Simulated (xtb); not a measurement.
xtb input (GFN2-xTB):

```bash
xtb mol.xyz --gfn 2 --sp --chrg 0 --uhf 2
```
mol.xyz:
```
2

Al    -0.00000000    -0.00000000    -1.20443026
Cl     0.00000000     0.00000000     0.92103490
```

Output:

```
-----------------------------------------------------------
     |                   =====================                   |
     |                           x T B                           |
     |                   =====================                   |
     |                         S. Grimme                         |
     |          Mulliken Center for Theoretical Chemistry        |
     |                    University of Bonn                     |
      -----------------------------------------------------------

   xtb is free software: you can redistribute it and/or modify it under
   the terms of the GNU Lesser General Public License as published by
   the Free Software Foundation, either version 3 of the License, or
   (at your option) any later version.

   xtb is distributed in the hope that it will be useful,
   but WITHOUT ANY WARRANTY; without even the implied warranty of
   MERCHANTABILITY or FITNESS FOR A PARTICULAR PURPOSE.  See the
   GNU Lesser General Public License for more details.

   Cite this work as:
   * C. Bannwarth, E. Caldeweyher, S. Ehlert, A. Hansen, P. Pracht,
     J. Seibert, S. Spicher, S. Grimme, WIREs Comput. Mol. Sci., 2020, 11,
     e01493. DOI: 10.1002/wcms.1493

   for GFN2-xTB:
   * C. Bannwarth, S. Ehlert and S. Grimme., J. Chem. Theory Comput., 2019,
     15, 1652-1671. DOI: 10.1021/acs.jctc.8b01176
   for GFN1-xTB:
   * S. Grimme, C. Bannwarth, P. Shushkov, J. Chem. Theory Comput., 2017,
     13, 1989-2009. DOI: 10.1021/acs.jctc.7b00118
   for GFN0-xTB:
   * P. Pracht, E. Caldeweyher, S. Ehlert, S. Grimme, ChemRxiv, 2019, preprint.
     DOI: 10.26434/chemrxiv.8326202.v1
   for GFN-FF:
   * S. Spicher and S. Grimme, Angew. Chem. Int. Ed., 2020, 59, 15665-15673.
     DOI: 10.1002/anie.202004239

   for ALPB and GBSA implicit solvation:
   * S. Ehlert, M. Stahn, S. Spicher, S. Grimme, J. Chem. Theory Comput.,
     2021, 17, 4250-4261. DOI: 10.1021/acs.jctc.1c00471

   for ddCOSMO and CPCM-X implicit solvation:
   * M. Stahn, S. Ehlert, S. Grimme, J. Phys. Chem. A,
     2023, XX, XXXX-XXXX. DOI: 10.1021/acs.jpca.3c04382

   for DFT-D4:
   * E. Caldeweyher, C. Bannwarth and S. Grimme, J. Chem. Phys., 2017,
     147, 034112. DOI: 10.1063/1.4993215
   * E. Caldeweyher, S. Ehlert, A. Hansen, H. Neugebauer, S. Spicher,
     C. Bannwarth and S. Grimme, J. Chem. Phys., 2019, 150, 154122.
     DOI: 10.1063/1.5090222
   * E. Caldeweyher, J.-M. Mewes, S. Ehlert and S. Grimme, Phys. Chem. Chem. Phys.
     2020, 22, 8499-8512. DOI: 10.1039/D0CP00502A

   for sTDA-xTB:
   * S. Grimme and C. Bannwarth, J. Chem. Phys., 2016, 145, 054103.
     DOI: 10.1063/1.4959605

   in the mass-spec context:
   * V. Asgeirsson, C. Bauer and S. Grimme, Chem. Sci., 2017, 8, 4879.
[...]
        10                         -0.1348091              -3.6683
        11                         -0.0599789              -1.6321
       ...                                ...                  ...
        18                          0.6678585              18.1734
      -------------------------------------------------------------
                  HL-Gap            0.0000000 Eh            0.0000 eV
             Fermi-level           -0.3177529 Eh           -8.6465 eV

 transition dipole moment (au) for excitation:           5           6
     X       Y       Z
   0.0501  -1.2329  -0.0000  total (au/Debye):    1.234   3.136
 dE (eV)             :    4.106
 oscillator strength :  0.21661E+00

 SCC (total)                   0 d,  0 h,  0 min,  0.006 sec
 SCC setup                      ...        0 min,  0.000 sec (  2.253%)
 Dispersion                     ...        0 min,  0.000 sec (  0.626%)
 classical contributions        ...        0 min,  0.000 sec (  0.358%)
 integral evaluation            ...        0 min,  0.001 sec ( 12.835%)
 iterations                     ...        0 min,  0.003 sec ( 50.872%)
 molecular gradient             ...        0 min,  0.001 sec ( 13.729%)
 printout                       ...        0 min,  0.001 sec ( 19.003%)

         :::::::::::::::::::::::::::::::::::::::::::::::::::::
         ::                     SUMMARY                     ::
         :::::::::::::::::::::::::::::::::::::::::::::::::::::
         :: total energy              -5.503309286557 Eh    ::
         :: gradient norm              0.019419907874 Eh/a0 ::
         :: HOMO-LUMO gap              0.000000000013 eV    ::
         ::.................................................::
         :: SCC energy                -5.509293128156 Eh    ::
         :: -> isotropic ES            0.019813160543 Eh    ::
         :: -> anisotropic ES         -0.000179040288 Eh    ::
         :: -> anisotropic XC         -0.002093262486 Eh    ::
         :: -> dispersion             -0.000912869947 Eh    ::
         :: repulsion energy           0.005983841600 Eh    ::
         :: add. restraining           0.000000000000 Eh    ::
         :: total charge              -0.000000000000 e     ::
         :::::::::::::::::::::::::::::::::::::::::::::::::::::

           -------------------------------------------------
          |                Property Printout                |
           -------------------------------------------------

    * Orbital Energies and Occupations

         #    Occupation            Energy/Eh            Energy/eV
      -------------------------------------------------------------
         1        2.0000           -1.0573568             -28.7721
         2        2.0000           -0.4816445             -13.1062
         3        2.0000           -0.4474819             -12.1766
         4        2.0000           -0.4474819             -12.1766
         5        1.0000           -0.3751021             -10.2070
         6        0.5000           -0.2242138              -6.1012 (HOMO)
         7        0.5000           -0.2242138              -6.1012 (LUMO)
         8                         -0.1772289              -4.8226
         9                         -0.1348091              -3.6683
        10                         -0.1348091              -3.6683
Note: The following floating-point exceptions are signalling: IEEE_UNDERFLOW_FLAG IEEE_DENORMAL
normal termination of xtb
        11                         -0.0599789              -1.6321
        12                         -0.0599789              -1.6321
        13                          0.0154815               0.4213
        14                          0.0178444               0.4856
        15                          0.0178444               0.4856
        16                          0.0372208               1.0128
        17                          0.0372208               1.0128
        18                          0.6678585              18.1734
      -------------------------------------------------------------
                  HL-Gap            0.0000000 Eh            0.0000 eV
             Fermi-level           -0.3177529 Eh           -8.6465 eV

     #   Z          covCN         q      C6AA      α(0)
     1  13 Al       0.767     0.159   381.729    50.944
     2  17 Cl       0.767    -0.159   103.943    15.595

 Mol. C6AA /au·bohr⁶  :        835.152831
 Mol. C8AA /au·bohr⁸  :      63022.021342
 Mol. α(0) /au        :         66.539192

Wiberg/Mayer (AO) data.
largest (>0.10) Wiberg bond orders for each atom

 ---------------------------------------------------------------------------
     #   Z sym  total        # sym  WBO       # sym  WBO       # sym  WBO
 ---------------------------------------------------------------------------
     1  13 Al   1.327 --     2 Cl   1.327
     2  17 Cl   1.327 --     1 Al   1.327
 ---------------------------------------------------------------------------

Topologies differ in total number of bonds
Writing topology from bond orders to xtbtopo.mol

molecular dipole:
                 x           y           z       tot (Debye)
 q only:        0.000       0.000      -0.638
   full:       -0.000      -0.000      -0.369       0.939
molecular quadrupole (traceless):
                xx          xy          yy          xz          yz          zz
 q only:       -0.171       0.000      -0.171       0.000       0.000       0.341
  q+dip:       -0.705       0.000      -0.705       0.000       0.000       1.410
   full:       -0.540       0.000      -0.540       0.000       0.000       1.079

           -------------------------------------------------
          | TOTAL ENERGY               -5.503309286557 Eh   |
          | GRADIENT NORM               0.019419907874 Eh/α |
          | HOMO-LUMO GAP               0.000000000013 eV   |
           -------------------------------------------------

------------------------------------------------------------------------
------------------------------------------------------------------------
 total:
 SCF:
```
